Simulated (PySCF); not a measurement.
Computed with PySCF 2.14.0, delta-SCF UKS SCAN, pcX-2 on the ionised atom, pcseg-1 elsewhere, spin-free X2C. Geometries: GFN2-xTB; isolated species, one conformer each. Values against the vacuum level.

(1) Rank by computed C 1s binding energy, lowest first.
A. C3 in `[CH3:1]/[C:2](=[CH:3]/[F:4])[C:5](=[O:6])[F:7]`
B. C3 in `[CH3:1][O:2][C:3]1=[C:4]([F:5])[C@@H:6]1[F:7]`
C. C5 in `[CH3:1]/[C:2]([F:3])=[CH:4]/[C:5](=[O:6])[F:7]`
D. C5 in `[CH3:1]/[CH:2]=[C:3](\[F:4])[C:5](=[O:6])[F:7]`
E. C2 in `[F:1][CH:2]([F:3])[O:4][c+:5]1[cH:6][cH:7]1`

(2) Rank by computed F 1s binding energy, lowest first.
A. Fluorine in `c1[c+](c1)OC(F)F`
B. F3 in `[CH3:1]/[C:2]([F:3])=[CH:4]/[C:5](=[O:6])[F:7]`
C. F7 in `[CH3:1][O:2][C:3]1=[C:4]([F:5])[C@@H:6]1[F:7]`
D. F7 in `[CH3:1]/[CH:2]=[C:3](\[F:4])[C:5](=[O:6])[F:7]`

(3) Order these sites by rising O 1s binding energy.
A. Oxygen in `C/C(F)=C/C(=O)F`
B. Oxygen in `FC(F)O[c+]1cc1`
C. Oxygen in `C/C=C(\F)C(=O)F`
D. Oxygen in `COC1=C(F)[C@@H]1F`

Answers

(1) B (292.95 eV), A (293.67 eV), C (295.49 eV), D (295.83 eV), E (303.16 eV).

From the lowest up, the atoms are bonded to: O, C (double bond) and C (292.95); F, C (double bond) and H (293.67); F, O (double bond) and C (295.49); F, O (double bond) and C (295.83); 2 F, O and H in a species of charge +1 (303.16).

(2) C (691.96 eV), D (693.23 eV), B (693.80 eV), A (699.11 eV).

From the lowest up, the atoms are bonded to: C (691.96); C (693.23); C (693.80); C in a species of charge +1 (699.11).

(3) A (538.20 eV), C (538.65 eV), D (539.96 eV), B (546.95 eV).

From the lowest up, the atoms are bonded to: C (double bond) (538.20); C (double bond) (538.65); 2 C (539.96); 2 C in a species of charge +1 (546.95).

Time and hardware: 5 timed runs behind this (inputs of 10 to 11 atoms) took 33 to 80 s of wall time each (median 63 s), on one thread of various Arm Neoverse and Intel Xeon processors (where recorded). Some hosts were shared, so the times are rough.
